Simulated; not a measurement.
Species: Pu. Configuration: [Rn] 5f6 7s2.

All-electron calculation, non-relativistic Kohn-Sham, TPSS, spin-polarised, spherical densities, point nucleus; open shells are filled with parallel spins first (spin-orbit coupling, left out, can overturn this in heavy ions); meta-GGA in the generalised Kohn-Sham scheme; relativity is left out, which matters for an element this heavy. Program: a radial shooting solver on a logarithmic mesh with Libxc functionals.

Energy parts (hartree):
part                       energy
total                 -27012.5071
kinetic                27007.1877
electron-nucleus      -64091.4540
Hartree                10522.3714
exchange-correlation    -450.6123

Orbitals (lengths in bohr, moments of r in powers of bohr; r(max) is where P^2 peaks):
| orbital | occ. | eigenvalue (hartree) | r(max) | <r^4> | <1/r> |
|---|---|---|---|---|---|
| 1s down | 1 | -3862.252 | 0.01068 | 3.003e-07 | 93.46 |
| 1s up | 1 | -3862.252 | 0.01068 | 3.003e-07 | 93.46 |
| 2s up | 1 | -672.5063 | 0.05773 | 0.00004684 | 22.18 |
| 2s down | 1 | -672.5055 | 0.05773 | 0.00004684 | 22.18 |
| 2p up | 3 | -650.9532 | 0.04468 | 0.00002902 | 22.22 |
| 2p down | 3 | -650.9528 | 0.04468 | 0.00002902 | 22.22 |
| 3s up | 1 | -170.5429 | 0.1558 | 0.001497 | 8.752 |
| 3s down | 1 | -170.5127 | 0.1558 | 0.001496 | 8.752 |
| 3p up | 3 | -159.9810 | 0.1459 | 0.001296 | 8.714 |
| 3p down | 3 | -159.9534 | 0.1459 | 0.001296 | 8.715 |
| 3d up | 5 | -140.3194 | 0.1137 | 0.0008243 | 8.666 |
| 3d down | 5 | -140.2993 | 0.1137 | 0.0008240 | 8.667 |
| 4s up | 1 | -43.41197 | 0.3388 | 0.02846 | 3.981 |
| 4s down | 1 | -43.40458 | 0.3388 | 0.02845 | 3.980 |
| 4p up | 3 | -38.49552 | 0.3353 | 0.02918 | 3.904 |
| 4p down | 3 | -38.48644 | 0.3354 | 0.02916 | 3.903 |
| 4d up | 5 | -29.34649 | 0.3226 | 0.03007 | 3.755 |
| 4d down | 5 | -29.33285 | 0.3226 | 0.03003 | 3.755 |
| 4f up | 7 | -16.66963 | 0.2728 | 0.02993 | 3.526 |
| 4f down | 7 | -16.64428 | 0.2730 | 0.02983 | 3.526 |
| 5s up | 1 | -9.41246 | 0.6948 | 0.4984 | 1.849 |
| 5s down | 1 | -9.30874 | 0.6933 | 0.4931 | 1.856 |
| 5p up | 3 | -7.49402 | 0.7152 | 0.6021 | 1.760 |
| 5p down | 3 | -7.37999 | 0.7131 | 0.5954 | 1.768 |
| 5d up | 5 | -4.13686 | 0.7656 | 0.9835 | 1.560 |
| 5d down | 5 | -4.00272 | 0.7620 | 0.9774 | 1.568 |
| 6s up | 1 | -1.33924 | 1.498 | 13.32 | 0.7800 |
| 6s down | 1 | -1.24432 | 1.514 | 14.50 | 0.7620 |
| 6p up | 3 | -0.81298 | 1.642 | 22.83 | 0.6875 |
| 6p down | 3 | -0.73761 | 1.665 | 25.77 | 0.6668 |
| 5f up | 6 | -0.35569 | 0.9385 | 7.449 | 1.072 |
| 5f down | 0 | -0.21748 | 0.9385 | 10.75 | 1.046 |
| 7s up | 1 | -0.12046 | 4.227 | 1070 | 0.2522 |
| 7s down | 1 | -0.11400 | 4.357 | 1188 | 0.2444 |

The highest occupied level is 7s down at -3.102 eV. The configuration is held as typed, so some empty levels lie below it. The electron density at the nucleus is 6.001e+05 e/bohr^3. Virial ratio -V/T = 2.00020. The spin density at the nucleus is 0.678 e/bohr^3 (1s 0.005, 2s -0.217, 3s -1.248, 4s 0.662, 5s -4.513, 6s 5.351, 7s 0.638). Summed over all electrons, <r^2> = 113.8 bohr^2, which gives a Langevin (diamagnetic) susceptibility term of -90.2 x 10^-6 cm^3/mol. The density falls to 0.001 e/bohr^3 at r = 5.60 bohr.

Timing: the run behind this needed 0.33 s on one thread (processor not recorded).
